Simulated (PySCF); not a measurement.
Finite-field polarisability of O+ (oxygen, charge +1)

[He] 2s2 2p3, high-spin 4S determinant. All numbers are calculated (PySCF 2.14, the spin-free X2C one-electron Hamiltonian (Gaussian nucleus), in aug-cc-pVTZ-DK). Frozen: 1s2. Energy changes in a uniform field (μhartree):

| axis | F (au) | HF | MP2 | CCSD | CCSD(T) |
| --- | --- | --- | --- | --- | --- |
| x | 0.0087 | -99.619 | -96.680 | -96.812 | -96.924 |
| x | 0.0174 | -398.507 | -386.772 | -387.299 | -387.746 |

Task: Derive α along x at CCSD(T) from the two fields.

Result: With ΔE = −αF²/2 − γF⁴/24, α = −(16 ΔE(F) − ΔE(2F))/(6F²) = 2.561 bohr³.

Task: And the mean polarisability at each level?

Result: HF 2.632, MP2 2.555, CCSD 2.558, CCSD(T) 2.561 bohr³.
